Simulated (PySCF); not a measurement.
# Correlation energy of Rn (radon, neutral)

[Rn], closed-shell 1S. All numbers are calculated (PySCF 2.14, the spin-free X2C one-electron Hamiltonian (Gaussian nucleus), in ANO-RCC-VTZP). Frozen: [Xe] 4f14 5d10; 8 electrons correlated.

```
  level  correlation energy (mhartree)
   CCSD                        -155.07
    (T)                          -4.60
CCSD(T)                        -159.67
```

Diagnostics: T1 = 0.0031, D1 = 0.0084, largest double amplitude 0.045.

Cost of the coupled-cluster step: of the order of 1.1 core-seconds, for 8 correlated electrons.
